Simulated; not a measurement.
`B[S][GeH3]` + `FCCCl` → `FC[CH](Cl)[GeH3]` + `BS`  (formal exchange of groups at a Ge–S bond)

Calculated with an electronic-structure code (gas phase, PBE0-D4/def2-TZVP geometries, no zero-point term in ΔE). CCSD(T)/CBS adds triple-zeta CCSD(T) − MP2 to the extrapolated MP2 energy (def2 sets, frozen cores). This one scheme is used for every species. DFT in def2-TZVPP. B3LYP here is the variant with VWN-RPA as its local correlation; programs differ in this. For Ge outer-core shells are correlated without core-valence functions, which leaves a few kJ/mol of doubt a bond. Scalar relativity is left out up to krypton. Each species was taken in one conformer, which may not be the lowest.

Q: Is it downhill or uphill in electronic energy at CCSD(T)/CBS, and by how much? (Estimate.)

A: The calculation gave: Uphill: ΔE = +14.1 kcal/mol.

Q: What do these levels give: PBE-D4, PBE0-D4, B3LYP-D4, ωB97X-V, ωB97M-V, PBE, PBE0, B3LYP, CCSD(T)/def2-TZVPP, MP2/def2-QZVPP, HF/CBS(def2), CCSD/CBS(def2)? (Best estimate.)

A: Computed: PBE-D4 14.7, PBE0-D4 15.5, B3LYP-D4 15.2, ωB97X-V 14.8, ωB97M-V 14.5, PBE 15.3, PBE0 16.0, B3LYP 16.1, CCSD(T)/def2-TZVPP 14.2, MP2/def2-QZVPP 14.4, HF/CBS(def2) 18.6, CCSD/CBS(def2) 14.5 kcal/mol.

Largest T1 diagnostic among the species: 0.015.

In def2-TZVPP, CCSD(T) changes the Hartree–Fock value by −4.4 kcal/mol (the triples alone add −0.4 kcal/mol) and MP2 changes it by −4.2 kcal/mol. The D4 term adds −0.9 kcal/mol with B3LYP and −0.5 kcal/mol with PBE0; it sums over pairs of atoms, weighted by their polarisabilities, and B3LYP, whose exchange is more repulsive, gets the larger term.

Wall times of runs on species here (5 to 11 atoms): PBE-D4/def2-TZVPP single point (4 runs), 0.66 to 4.8 s each; B3LYP-D4/def2-TZVPP single point (4 runs), 0.75 to 11 s each; wB97M-V/def2-TZVPP single point (4 runs), 2.1 to 21 s each; PBE0-D4/def2-TZVP vibrational analysis (2 runs), 8 s to 1.7 min each. They ran on 2 threads of AMD EPYC 7R13 or Arm Neoverse V1. The hosts were shared, and the program was a development build.
